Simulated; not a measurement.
Reactions of C$_{3}$H$_{6}$BClS (`CB(C=S)CCl`).

Program: an electronic-structure code. Geometries: PBE0-D4/def2-TZVP. ΔE: electronic, gas phase. CCSD(T)/CBS adds triple-zeta CCSD(T) − MP2 to the extrapolated MP2 energy (def2 sets, frozen cores). This one scheme is used for every species. DFT in def2-TZVPP. One conformer a species, not always the lowest.

```tsv
reaction	MP2/CBS(def2) (kJ/mol)	PBE-D4 (kJ/mol)	CCSD/CBS(def2) (kJ/mol)	r2SCAN-D4 (kJ/mol)	CCSD(T)/CBS(def2) (kJ/mol)
`CB(C=S)CCl` + CH₄ → `CB(C)C=S` + `CCl`	10	10	4	9	8
`CB(C=S)CCl` + H–F → `CB(F)CCl` + `C=S`	-110	-111	-124	-121	-118
`CB(C=S)CCl` + H₂ → `CB(C)C=S` + HCl	-82	-79	-93	-84	-86
`CB(C=S)CCl` + CH₄ → `CB(C)CCl` + `C=S`	27	33	20	31	23
```

Largest T1 diagnostic: 0.016, for `C=S`.

Wall-clock times of runs on species here: PBE0-D4/def2-TZVP relaxation (10 runs), 0.15 s to 3.9 min each. They ran on 2 to 4 threads of various Arm Neoverse and Intel Xeon processors (where recorded). Some shared hosts; development build.
